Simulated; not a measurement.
Reactions of `[SiH3][AlH][Br]`.

Computed with an electronic-structure code on PBE0-D4/def2-TZVP structures; ΔE is electronic, products minus reactants. CCSD(T)/CBS adds triple-zeta CCSD(T) − MP2 to the extrapolated MP2 energy (def2 sets, frozen cores). This one scheme is used for every species. DFT in def2-TZVPP. For Br, Ge, Sc outer-core shells are correlated without core-valence functions, which leaves a few kJ/mol of doubt a bond. Scalar relativity is left out up to krypton. Each species was taken in one conformer, which may not be the lowest. Close contacts that the SMILES don't draw, and that count in the energies: H···Al 1.90 Å in `[OH][Al]1[CH2][CH]1[SiH3]`; H···Al 1.82 Å in `[AlH2][SiH2][O][AlH][SiH3]`.

```
                                                                                 reaction  CCSD(T)/CBS(def2) (kJ/mol)
                                         `[SiH3][AlH][Br]` + HBr → `[Br][AlH][Br]` + SiH₄                        -159
`[SiH3][AlH][Br]` + `[OH][Al]1[CH2][CH]1F` → `[OH][Al]1[CH2][CH]1[SiH3]` + `[F][AlH][Br]`                        -302
        `[SiH3][AlH][Br]` + `[OH][Sc]([F])[Cl]` → `[F][Sc]([Cl])[O][SiH3]` + `[AlH2][Br]`                        -102
                                        `[SiH3][AlH][Br]` + NH₃ → `[NH2][AlH][Br]` + SiH₄                         -93
                 `[SiH3][AlH][Br]` + `O[SiH2][AlH2]` → `[AlH2][SiH2][O][AlH][SiH3]` + HBr                           ?
                    `[SiH3][AlH][Br]` + `[SiH3]CCBr` → `[SiH3][CH2][AlH][SiH3]` + `BrCBr`                           ?
                                         `[SiH3][AlH][Br]` + H₂S → `[SH][AlH][Br]` + SiH₄                        -113
            `[SiH3][AlH][Br]` + `N[SiH2][SiH2]F` → `[AlH2][Br]` + `N[SiH2][SiH](F)[SiH3]`                          10
                `[SiH3][AlH][Br]` + `[OH][GeH2][F]` → `[F][GeH2][O][SiH3]` + `[AlH2][Br]`                         -90
                    `[SiH3][AlH][Br]` + `B[SiH](C)C` → `[BH2][AlH][SiH3]` + `C[SiH](C)Br`                           ?
```

(1) Fill in the missing values. (Best estimate.)

Largest T1 diagnostic: 0.016, for `[OH][Sc]([F])[Cl]`.

## Answers

(1) The calculation gave: `[SiH3][AlH][Br]` + `O[SiH2][AlH2]` → `[AlH2][SiH2][O][AlH][SiH3]` + HBr: -43.7 kJ/mol; `[SiH3][AlH][Br]` + `[SiH3]CCBr` → `[SiH3][CH2][AlH][SiH3]` + `BrCBr`: +192.0 kJ/mol; `[SiH3][AlH][Br]` + `B[SiH](C)C` → `[BH2][AlH][SiH3]` + `C[SiH](C)Br`: +62.2 kJ/mol.

Wall times of runs on species here (2 to 13 atoms): PBE0-D4/def2-TZVPP single point (26 runs), 0.25 to 7 s each on 2 to 4 threads; PBE0-D4/def2-TZVP relaxation (26 runs), 0.6 to 88 s each on 2 to 4 threads, plus one NVIDIA H100 GPU for one of the runs; CCSD(T)/def2-TZVPP single point (26 runs), 0.3 s to 15 min each on 2 to 4 threads, plus one NVIDIA H100 GPU for 2 of the runs; PBE0-D4/def2-TZVP vibrational analysis (22 runs), 2.9 s to 5.2 min each on 2 to 4 threads, plus one NVIDIA H100 GPU for one of the runs. They ran on various AMD EPYC, Arm Neoverse and Intel Xeon processors (where recorded). Some hosts and some GPUs were shared with other jobs. The program was a development build.
